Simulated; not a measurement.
Results of a calculation; reference values are marked as such.
S2+, configuration [Ne] 3s2 3p2. Code: a radial shooting solver on a logarithmic mesh with Libxc functionals. Model: scalar-relativistic Kohn-Sham, PBE, spin-polarised, spherical densities, point nucleus; open shells are filled with parallel spins first.

Normalised radial functions P(r) = r R(r), r in bohr:

| r | 3s up | 3p up | 3p down |
|---|---|---|---|
| 0.005149 | 0.0557 | 0.0011 | 0.0011 |
| 0.007499 | 0.0779 | 0.0023 | 0.0023 |
| 0.01092 | 0.1069 | 0.0046 | 0.0046 |
| 0.01591 | 0.1427 | 0.0094 | 0.0093 |
| 0.02317 | 0.1828 | 0.0187 | 0.0186 |
| 0.03374 | 0.2192 | 0.0363 | 0.0362 |
| 0.04914 | 0.2356 | 0.0681 | 0.0678 |
| 0.071 | 0.2069 | 0.1199 | 0.1194 |
| 0.1034 | 0.1023 | 0.1985 | 0.1978 |
| 0.1506 | -0.0888 | 0.2956 | 0.2944 |
| 0.2194 | -0.3159 | 0.3757 | 0.3739 |
| 0.3195 | -0.4385 | 0.3666 | 0.3642 |
| 0.4653 | -0.2839 | 0.1867 | 0.1837 |
| 0.6777 | 0.1772 | -0.1761 | -0.1793 |
| 0.9792 | 0.6859 | -0.5834 | -0.5819 |
| 1.426 | 0.8850 | -0.8139 | -0.8007 |
| 2.077 | 0.6128 | -0.6687 | -0.6658 |
| 3.025 | 0.2198 | -0.3149 | -0.3321 |
| 4.406 | 0.0350 | -0.0749 | -0.0854 |
| 6.417 | 0.0018 | -0.0067 | -0.0088 |

3s up: eigenvalue -40.475 eV, 2 radial nodes at r = 0.129, 0.598 bohr, <r> = 1.57 bohr, 90 % of the charge inside 2.34 bohr. 3p up: eigenvalue -29.006 eV, 1 radial node at r = 0.575 bohr, <r> = 1.75 bohr, 90 % of the charge inside 2.66 bohr. 3p down (empty): eigenvalue -26.354 eV, 1 radial node at r = 0.573 bohr, <r> = 1.78 bohr, 90 % of the charge inside 2.73 bohr.

Timing: the calculation behind this took 0.15 s (wall time) on one thread (processor not recorded).
